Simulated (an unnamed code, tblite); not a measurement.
Removing and adding an electron: Ga(TeMe2)H3 (C₂H₉GaTe). Total charge 0; singlet. Geometry: PBE-D4/def2-SVP. The unnamed code, gas phase; energy differences of separate SCF runs; the oxidised species was run as a doublet alone; the reduced species was run as a doublet alone.

Cartesian coordinates in Å:
```
Ga -0.3772 2.1788 -0.2905
Te 1.2199 0.0002 0.4168
C 0.7285 -1.1540 -1.3517
C -0.3154 -0.9144 1.6447
H -0.3437 -0.9963 -1.5706
H 0.9601 -2.2203 -1.1769
H 1.3451 -0.7571 -2.1793
H -1.2836 -0.7895 1.1256
H -0.0737 -1.9796 1.8120
H -0.3290 -0.3666 2.6051
H 0.5271 2.8037 -1.4366
H -0.4276 2.9053 1.1217
H -1.6304 1.2897 -0.7204
```

In the def2 sets Te takes a core potential; there is no spin–orbit coupling. The xTB rows come from tblite. HOMO above LUMO, or a gap near zero within one spin, warns that the state may not be the lowest or that an electron is smeared out.

| level | −HOMO (eV) | vertical IE (eV) | −LUMO (eV) | vertical EA (eV) | HOMO–LUMO gap (eV) | IE − EA (eV) | remarks |
| --- | --- | --- | --- | --- | --- | --- | --- |
| GFN1-xTB | 11.45 | 14.08 | 7.50 | 4.70 | 3.95 | 9.38 | – |
| PBE-D4/def2-TZVPD | 6.06 | – | 2.04 | 0.07 | 4.03 | – | HOMO above zero (-1 doublet) |
| B97M-V/def2-TZVPD | 6.35 | – | 1.90 | 0.07 | 4.44 | – | HOMO above zero (-1 doublet) |
| PBE0-D4/def2-TZVPD | 7.07 | – | 1.24 | -0.06 | 5.83 | – | HOMO above zero (-1 doublet) |

**Question.** Estimate the rows for GFN2-xTB, B97M-V/def2-TZVP, PBE0-D4/def2-TZVP.

**Answer.** 
| level | −HOMO (eV) | vertical IE (eV) | −LUMO (eV) | vertical EA (eV) | HOMO–LUMO gap (eV) | IE − EA (eV) | remarks |
| --- | --- | --- | --- | --- | --- | --- | --- |
| GFN2-xTB | 10.83 | 13.36 | 6.77 | – | 4.07 | – | – |
| B97M-V/def2-TZVP | 6.34 | 8.83 | 1.85 | – | 4.50 | – | gap within one spin near zero (+1 doublet) |
| PBE0-D4/def2-TZVP | 7.07 | 8.91 | 1.16 | – | 5.91 | – | – |

Run but left out: PBE-D4/def2-TZVP (charge +1 doublet: an occupied level 0.00 eV above an empty one).   A HOMO above zero means that the electron is unbound at that level or that self-interaction error raises the level; the energy of removing that electron tells which. Raw xTB energy differences between charge states are shifted by several eV; the methods need an empirical correction for them. A negative affinity means that the extra electron isn't bound; its size then hangs on the basis.

Wall time of the runs with 13 atoms in the input: PBE-D4/def2-TZVPD single point in the unnamed code (2 runs), 4.9 to 13 s each on 2 threads; PBE0-D4/def2-TZVP single point in the unnamed code (2 runs), 6 to 17 s each on 2 threads; PBE0-D4/def2-TZVPD single point in the unnamed code (2 runs), 8 to 27 s each on 2 threads; B97M-V/def2-TZVP single point in the unnamed code (2 runs), 14 to 27 s each on 2 threads; B97M-V/def2-TZVPD single point in the unnamed code (2 runs), 19 to 40 s each on 2 threads. They ran on AMD EPYC 7R13. Each time covers all that its run computed. The hosts were shared, and the unnamed code was a development build.
